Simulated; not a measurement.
Fractional charge and spin in the 6p shell of berkelium: the spin-up occupation runs from 2 to 3 and the spin-down occupation from 2 to 3; the fullest corner is Bk3+, [Hg] 5f(up 4, down 4) 6p(up 3, down 3). Calculated with a radial shooting solver on a logarithmic mesh with Libxc functionals: scalar-relativistic Kohn-Sham, PBE, spin-polarised, spherical densities, finite nucleus; Fermi nuclear charge, rms radius of each element as measured or else 0.836 A^(1/3) + 0.57 fm. Energy (eV) minus the two flat planes that join the four corners (they meet along the diagonal where the two added fractions sum to one electron); zero is where a piecewise linear energy would lie.

down \ up,2,2.5,3
2,0.000,-1.620,0.000
2.5,-1.620,0.201,-1.551
3,0.000,-1.551,0.000

Corners above the fullest one (they belong to Bk4+ and the next ion): (up 3, down 2) 56.671 eV, (up 2, down 3) 56.671 eV, (up 2, down 2) 126.84 eV. With half an added electron in each spin the energy lies 0.201 eV from the planes, and with half an added electron in spin up alone -1.620 eV. The planes are only a guide here: the flat-plane condition holds for ground states with one frontier orbital, while this shell lies below other occupied shells, so the corners above the fullest one are inner-hole states and not the ground states of those ions.

Timing: 6 timed runs behind this needed 0.43 to 0.44 s of wall time each (median 0.43 s), on one thread (processor not recorded).
